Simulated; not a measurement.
`N=C([SiH3])[TeH]` and `N=C([SiH3])[SiH3]` differ in one atom or group.

PBE0-D4/def2-TZVP geometries, multiplicity 1. Each molecule was computed in one conformer, which needn't be the lowest.

Elements past krypton have def2 core potentials.

```tsv
property	`N=C([SiH3])[TeH]`
HOMO–LUMO gap (PBE/def2-TZVPP) / eV	3.40
LUMO energy (ωB97M-V/def2-TZVPP) / eV	0.85
HOMO–LUMO gap (B3LYP/def2-TZVPP) / eV	4.95
size of the dipole moment (B3LYP/def2-TZVPP) / D	1.85
LUMO energy (B3LYP/def2-TZVPP) / eV	-1.33
HOMO energy (ωB97M-V/def2-TZVPP) / eV	-8.54
```

Question: Give the same properties after the change, and the shifts. (Best estimate.)

Answer: the program gave:
| property | `N=C([SiH3])[SiH3]` | shift |
| --- | --- | --- |
| HOMO–LUMO gap (PBE/def2-TZVPP) / eV | 3.21 | -0.19 |
| LUMO energy (ωB97M-V/def2-TZVPP) / eV | 0.84 | -0.01 |
| HOMO–LUMO gap (B3LYP/def2-TZVPP) / eV | 5.19 | 0.24 |
| size of the dipole moment (B3LYP/def2-TZVPP) / D | 1.45 | -0.40 |
| LUMO energy (B3LYP/def2-TZVPP) / eV | -1.60 | -0.27 |
| HOMO energy (ωB97M-V/def2-TZVPP) / eV | -9.24 | -0.70 |

With PBE0 the HOMO falls by 0.51 eV and the LUMO falls by 0.26 eV, so the gap widens by about 0.25 eV. PBE moves the HOMO by -0.17 eV and ωB97M-V by -0.70 eV. Dipoles are sizes alone; their direction can turn.

B3LYP here is the variant with VWN-RPA as its local correlation; programs differ in this.

Spin–orbit coupling is left out; it splits and shifts lone-pair levels of the heavy atoms by tenths of an eV.

Positive LUMOs are unbound, so they and the gaps depend on the basis.

Wall times of runs on species here (9 to 11 atoms): PBE0-D4/def2-TZVPP single point (2 runs), 2.8 to 4.6 s each on 2 to 4 threads; B97M-V/def2-TZVPP single point, 13 s on 2 threads; wB97M-V/def2-TZVPP single point (2 runs), 11 to 20 s each on 2 to 4 threads; PBE0-D4/def2-TZVP relaxation (2 runs), 37 to 38 s each on 2 to 4 threads; PBE0-D4/def2-TZVP vibrational analysis, 3.5 min on 2 threads. The processor was Arm Neoverse V1. The hosts were shared, and the program was a development build.
